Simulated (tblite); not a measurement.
Compound: C₆H₁₄NO₂P.
Structure used (GFN2-xTB), in Å, numbered top down from 1:
```xyz
24
C6H14NO2P angstrom
C     -2.416   -1.038    0.304
N     -1.506    0.062    0.575
C     -2.204    1.337    0.566
P     -0.172    0.061   -0.498
O     -0.479    0.247   -1.925
C      0.733   -1.488   -0.114
C      2.132   -1.308   -0.705
O      2.847   -0.250   -0.119
C      2.339    1.019   -0.448
C      0.982    1.308    0.196
H     -3.201   -1.039    1.063
H     -1.872   -1.978    0.363
H     -2.883   -0.960   -0.685
H     -1.503    2.132    0.814
H     -2.989    1.313    1.323
H     -2.659    1.557   -0.408
H      0.786   -1.643    0.963
H      0.246   -2.337   -0.596
H      2.038   -1.145   -1.790
H      2.740   -2.200   -0.532
H      2.238    1.112   -1.541
H      3.090    1.732   -0.099
H      0.661    2.313   -0.081
H      1.041    1.214    1.279
```

Computed with GFN2-xTB (tblite): harmonic, unscaled wavenumbers at the GFN2-xTB geometry, gas phase. The method is semi-empirical: single wavenumbers can be off by several per cent or more. One conformer, not necessarily the lowest.

Harmonic wavenumbers (cm⁻¹): 37.1, 88.2, 136.8, 148.3, 173.2, 205.5, 215.3, 244.8, 275.2, 287.7, 368.9, 392.6, 400.2, 402.9, 454.7, 543.8, 664.5, 704.5, 728.8, 813.0, 847.9, 909.1, 938.7, 969.4, 981.1, 996.4, 1038.0, 1046.8, 1071.6, 1089.9, 1132.7, 1133.9, 1142.2, 1178.8, 1184.0, 1218.7, 1233.9, 1252.9, 1260.3, 1293.7, 1333.5, 1345.3, 1399.4, 1408.6, 1409.9, 1418.1, 1453.3, 1461.5, 1473.4, 1483.3, 1484.3, 1491.2, 2867.5, 2868.7, 2903.6, 2904.5, 2960.9, 2961.5, 2970.8, 2972.4, 2984.0, 2986.6, 2996.6, 3001.3, 3020.6, 3021.8.

A = 2155, B = 863.0, C = 761.8 MHz; mass 163.076 u (most abundant isotopes); point group Cs, symmetry number 1.

Question: What is the zero-point energy?

Answer: ½Σν̃ = 43894 cm⁻¹ = 125.50 kcal/mol.

Question: What is S at 298.15 K and 1 bar for an ideal gas of classical rigid rotors and harmonic oscillators?

Answer: Translation 41.20, rotation 29.81, vibration 34.03: S = 105.0 cal/(mol K).

Question: And Cp and H(298.15 K) − H(0)?

Answer: Cp = 45.19 cal/(mol K), of which vibrations give 37.24 (their classical limit is 66 R = 131.2); H(298.15 K) − H(0) = 7.89 kcal/mol without the zero-point energy, 5.52 from vibrations.

Question: Blend soft modes into free rotors: weight 1/[1 + (100 cm⁻¹/ν̃)⁴] for the oscillator and the rest for a rotor with moment μB/(μ + B), μ = h/(8π²ν), B = 10⁻⁴⁴ kg m². What vibrational entropy results?

Answer: 31.96 cal/(mol K) in place of 34.03, which changes −T·S at 298.15 K by +0.62 kcal/mol.

Question: Which modes carry the vibrational entropy at 298.15 K?

Answer: 37.1 cm⁻¹: 5.41; 88.2 cm⁻¹: 3.70; 136.8 cm⁻¹: 2.85; 148.3 cm⁻¹: 2.69; 173.2 cm⁻¹: 2.40; 205.5 cm⁻¹: 2.08 cal/(mol K); the other 60 give 14.90 together.

Question: How do the functions run with temperature in this model?

Answer: 
```json
{"T (K)": "50", "S (cal/(mol K))": "59.9", "Cp (cal/(mol K))": "13.0", "H − H(0) (kcal/mol)": "0.50", "G − H(0) (kcal/mol)": "-2.50", "ln q(vib)": "0.55"}
{"T (K)": "100", "S (cal/(mol K))": "71.3", "Cp (cal/(mol K))": "20.7", "H − H(0) (kcal/mol)": "1.34", "G − H(0) (kcal/mol)": "-5.79", "ln q(vib)": "1.76"}
{"T (K)": "373.15", "S (cal/(mol K))": "116.2", "Cp (cal/(mol K))": "54.7", "H − H(0) (kcal/mol)": "11.64", "G − H(0) (kcal/mol)": "-31.73", "ln q(vib)": "10.16"}
{"T (K)": "500", "S (cal/(mol K))": "134.3", "Cp (cal/(mol K))": "69.2", "H − H(0) (kcal/mol)": "19.52", "G − H(0) (kcal/mol)": "-47.63", "ln q(vib)": "14.13"}
{"T (K)": "750", "S (cal/(mol K))": "166.5", "Cp (cal/(mol K))": "89.7", "H − H(0) (kcal/mol)": "39.58", "G − H(0) (kcal/mol)": "-85.33", "ln q(vib)": "21.83"}
{"T (K)": "1000", "S (cal/(mol K))": "194.3", "Cp (cal/(mol K))": "103.2", "H − H(0) (kcal/mol)": "63.81", "G − H(0) (kcal/mol)": "-130.53", "ln q(vib)": "29.11"}
```

q(vib) and H(0) count from the zero-point level.

Question: What must be added to the electronic energy to get the Gibbs energy at 298.15 K and 1 bar?

Answer: ZPE + [H(298.15 K) − H(0)] − T·S = 125.50 + 7.89 − 31.32 = 102.07 kcal/mol.

Hindered rotation and anharmonicity are outside this model. Other conformers, if any are populated, would add a mixing term that is left out.
